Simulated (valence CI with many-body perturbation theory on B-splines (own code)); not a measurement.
The numbers below are computed, except where a source is named.
# Basis-set convergence for Rf72+

Method: valence CI with perturbative core correlation (CI+MBPT): four valence electrons over a frozen Dirac-Fock core [Ar] 3d10, radial functions for each j: 9 s, 9 p, 8 d, 6 f, 3 g, 1 h, with the one-electron correlation potential Σ1 (screened to all orders), the two-electron term Σ2, the three-electron term Σ3, Breit, model QED; selected single and double excitations, second order for the rest, scaled by the run's own slope (own B-spline code, finite nucleus).

The last digits are not significant, and no measured levels were compared; by estimate large intervals hold to a few tenths of a per cent, small ones and those within an open d or f shell to about a per cent.

The reference run has the lowest level (4s^2 4p1/2^2) J=0 and an ionisation energy of 6101.43 eV. Its largest variational space holds 20000 state functions.

Levels are named by their leading jj configuration (3d3/2^4 stands for four electrons in 3d with j = 3/2), which in mixed levels can hold well under half, so a name can repeat and another be missing.

Changed runs:
A. basis 6 s, 6 p, 5 d, 3 f, 1 g
B. basis 5 s, 5 p, 4 d, 2 f

Excitation energies of the reference run in cm⁻¹, and shifts in cm⁻¹:

```
                 Level  Reference      A      B
(4s^2 4p1/2 4p3/2) J=1    4928980   -184   -647
(4s^2 4p1/2 4p3/2) J=2    4981520    -61   -172
(4s 4p1/2^2 4p3/2) J=2    6426520   -191   -587
(4s 4p1/2^2 4p3/2) J=1    6608640    -74    -58
(4s^2 4p1/2 4d3/2) J=2    7052900    -86    +70
(4s^2 4p1/2 4d3/2) J=1    7310330   +226  +1484
(4s^2 4p1/2 4d5/2) J=2    8137110    -53   +319
(4s^2 4p1/2 4d5/2) J=3    8154020    +84   +897
(4s 4p1/2^2 4d3/2) J=1    8567130   -147    +61
(4s 4p1/2^2 4d3/2) J=2    8622020    -16   +578
(4s 4p1/2^2 4d5/2) J=3    9616730   -130   +120
(4s 4p1/2^2 4d5/2) J=2    9722730   +136  +1229
Ionisation energy (eV)    6101.43  -0.06  -0.19
```

Run times: 3 timed runs behind this took 20 to 39 s of wall time each, on one thread of Arm Neoverse V2. The hosts were shared with other jobs.
